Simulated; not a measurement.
# Four-centre ligand exchange

Start structure (C$_{2}$H$_{8}$BF, closed shell), relaxed at PBE0-D4/def2-TZVP:

| atom | x (Å) | y (Å) | z (Å) |
| --- | --- | --- | --- |
| B1 | -0.0918 | 0.2598 | 1.1381 |
| C2 | -0.1142 | -0.8050 | 0.0079 |
| C3 | -0.6846 | -0.3765 | -1.3379 |
| H4 | -0.8815 | 1.1615 | 1.1584 |
| H5 | 0.5789 | 0.0784 | 2.1227 |
| H6 | 1.9640 | 1.6841 | 1.2450 |
| F7 | 1.6131 | 1.6520 | 0.3910 |
| H8 | 0.8620 | -1.2879 | -0.1095 |
| H9 | -0.7507 | -1.5965 | 0.4470 |
| H10 | -1.6813 | 0.0566 | -1.2225 |
| H11 | -0.0531 | 0.3852 | -1.8017 |
| H12 | -0.7611 | -1.2119 | -2.0386 |

The step: C₂H₇B ([BH2][CH2][CH3]) + HF → BH₂F ([BH2][F]) + C₂H₆ (CC); bonds formed: B1–F7, C2–H6; bonds broken: B1–C2, H6–F7. Computed with an electronic-structure code (basis: def2-TZVPP and def2-QZVPP); correlated methods freeze the cores. Extrapolation: Hartree–Fock as exp(−7.88 √X), correlation as X^−2.97. Energies below are by CCSD(T) at an estimated basis limit (MP2 extrapolated from triple and quadruple zeta, plus CCSD(T) − MP2 in triple zeta).

Question: What are the electronic barrier and the energy of the step, from the start structure to the end structure? (An estimate is asked for; the value comes from the calculation.)

Answer: Computed: Barrier 82.7 kJ/mol; step energy -137.5 kJ/mol (downhill); reverse barrier, their difference, 220.3 kJ/mol. Barrier and step energy count from the start structure, the reverse barrier from the end structure.

The saddle point: One imaginary mode of 1100i cm⁻¹.
```json
{"pair": "B1–F7", "start (Å)": "2.32", "saddle (Å)": "1.66", "end (Å)": "1.32"}
{"pair": "C2–H6", "start (Å)": "3.47", "saddle (Å)": "1.43", "end (Å)": "1.09"}
{"pair": "B1–C2", "start (Å)": "1.55", "saddle (Å)": "1.70", "end (Å)": "3.21"}
{"pair": "H6–F7", "start (Å)": "0.92", "saddle (Å)": "1.13", "end (Å)": "3.07"}
```

Zero-point energy (harmonic, PBE0-D4): ZPE is 253.5 kJ/mol at the start and 252.1 kJ/mol at the saddle, so the barrier goes from 82.7 to 81.3 kJ/mol.

The T1 diagnostic stays at or below 0.011.

Labels in which every atom is bracketed show which atoms are joined, not bond orders.

For scale, one of the runs: CCSD(T)/def2-TZVPP, 236 basis functions (an equivalent command: `dft run in.yaml --threads 4`). Time: 110 s of wall clock on 4 CPU threads; the host was shared. Peak host memory: 4.6 GiB.
